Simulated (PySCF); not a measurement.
CH5FO2Si2, SMILES F[Si@H]1OC[SiH2]O1. Heavy atoms are numbered as in [F:1][Si@H:2]1[O:3][CH2:4][SiH2:5][O:6]1. Hydrogens are named by the atom that carries them.

The structure is a stationary point at B3LYP-D3(BJ)/def2-SVP. The structure was generated by enumeration; whether it is a known compound was not checked. The values are those of a single conformer.

The numbers are results of HF/def2-TZVP (PySCF), not measurements.

Atomic charges (e), one atom of each kind:

| atom | IAO | Löwdin | meta-Löwdin |
|---|---|---|---|
| F1 | ? | -0.05 | -0.56 |
| Si2 (SiH) | 1.73 | 0.11 | 1.59 |
| O3 | ? | 0.01 | -0.70 |
| C4 (CH2) | -0.30 | -0.39 | -0.20 |
| Si5 (SiH2) | ? | 0.32 | 1.01 |
| O6 | -0.98 | -0.07 | -0.92 |
| H on Si2 | -0.20 | -0.05 | -0.15 |
| H on C4 | 0.14 | 0.12 | 0.11 |
| H on Si5 | ? | -0.05 | -0.15 |

Problem. Fill in the missing entries. (The exact figures need the calculation; the answer reports its results.)

Solution. 
- F1, IAO: -0.59
- O3, IAO: -0.74
- Si5 (SiH2), IAO: 1.17
- H on Si5, IAO: -0.19

Computed Mayer and Wiberg (Löwdin basis) orders of the bonds:
```
bond    Mayer  Wiberg
------  -----  ------
F1–Si2   0.98    1.62
Si2–O3   1.09    1.49
O3–C4    0.87    1.42
C4–Si5   0.97    1.07
Si2–O6   1.07    1.49
Si5–O6   0.99    1.43
```
